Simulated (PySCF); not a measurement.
A survey of ²⁹Si NMR shifts

PySCF calculation with GIAO PBE0/pcSseg-1 shieldings and coordinates at the GFN2-xTB level; fast rotation and ring inversion assumed for equivalent nuclei, a single conformation, relativity neglected, gas phase.

Shieldings were converted by a linear fit to measured shifts: ²⁹Si: δ = 279.94 − 0.822σ (rms 8.9 ppm, 72 shifts, 25.8 ppm with the 6 outliers that the fit left out vs TMS, solution or neat liquid). Occasional misses reach two or three times the rms, and more in compound classes unlike the fitted ones.

(1) Give the ²⁹Si shifts of `CCO[Si@@H]([SiH3])C(F)(F)F`, `FC(F)O[C@@H]([SiH3])[C@@H](F)[SiH3]`.

(2) Order these by ²⁹Si shift, lowest first.
A. C#C[SiH2]C#CCC1(Cl)CC1
B. O=CC1([SiH3])CC1
C. C#C/C=C(\C#C)C[SiH2]CCl
D. C#C[C@@H]1C[Si@H](N)C[C@@H]1C

## Answers

(1) 
```tsv
compound	environment	δ (ppm)
[CH3:1][CH2:2][O:3][Si@@H:4]([SiH3:5])[C:6]([F:7])([F:8])[F:9]	Si4: silicon bonded to C, O, Si, H	-21.5
[CH3:1][CH2:2][O:3][Si@@H:4]([SiH3:5])[C:6]([F:7])([F:8])[F:9]	Si5: silicon bonded to Si, 3 H	-114.6
[F:1][CH:2]([F:3])[O:4][C@@H:5]([SiH3:6])[C@@H:7]([F:8])[SiH3:9]	Si6: silicon bonded to C, 3 H	-66.4
[F:1][CH:2]([F:3])[O:4][C@@H:5]([SiH3:6])[C@@H:7]([F:8])[SiH3:9]	Si9: silicon bonded to C, 3 H	-67.3
```

(2) A (-83.7 ppm, silicon bonded to 2 C, 2 H), B (-59.9 ppm, silicon bonded to C, 3 H), C (-40.0 ppm, silicon bonded to 2 C, 2 H), D (-5.0 ppm, silicon bonded to 2 C, N, H, in a 5-membered ring).

Cost: 6 timed runs behind this (PBE0/pcSseg-1 NMR shielding; inputs of 14 to 22 atoms) took 18 s to 2.2 min of wall time each (median 71 s), on one thread of various Arm Neoverse and Intel Xeon processors. The hosts were shared with other jobs, which can slow a run.
